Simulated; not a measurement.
Q: All-electron atom: Pu XXXVII in [Kr] 4d10 4f12. Calculated with a radial shooting solver on a logarithmic mesh with Libxc functionals: non-relativistic Kohn-Sham, PBE, spin-polarised, spherical densities, point nucleus; open shells are filled with parallel spins first (spin-orbit coupling, left out, can overturn this in heavy ions); relativity is left out, which matters for an element this heavy. Some entries of the table are withheld. Estimate them.

orbital  occ.  eigenvalue (hartree)  <1/r> (bohr^-1)
1s down     1             -3904.772            93.44
1s up       1             -3904.772            93.44
2s up       1             -716.1942            22.19
2s down     1             -716.1856            22.19
2p up       3             -694.9339            22.23
2p down     3             -694.9290            22.23
3s up       1             -213.3502            8.775
3s down     1             -213.2181            8.778
3p up       3             -202.9374            8.741
3p down     3             -202.8182            8.744
3d up       5             -183.5319            8.693
3d down     5             -183.4475            8.696
4s up       1             -83.79760            4.088
4s down     1             -83.67548            4.085
4p up       3             -78.93083            4.022
4p down     3             -78.80753            4.019
4d up       5             -69.89899            3.894
4d down     5             -69.76970            3.890
4f up       7                   (1)            3.700
4f down     5                   (2)            3.696
5s up       0             -44.12022            2.214
5s down     0             -44.07123            2.212
5p up       0             -41.90575              (3)
5p down     0             -41.85741              (4)

A: 
(1) 4f up eigenvalue (hartree): -57.52574
(2) 4f down eigenvalue (hartree): -57.37318
(3) 5p up <1/r> (bohr^-1): 2.166
(4) 5p down <1/r> (bohr^-1): 2.163

Time and hardware: the run behind this took 0.18 s on one thread (processor not recorded).
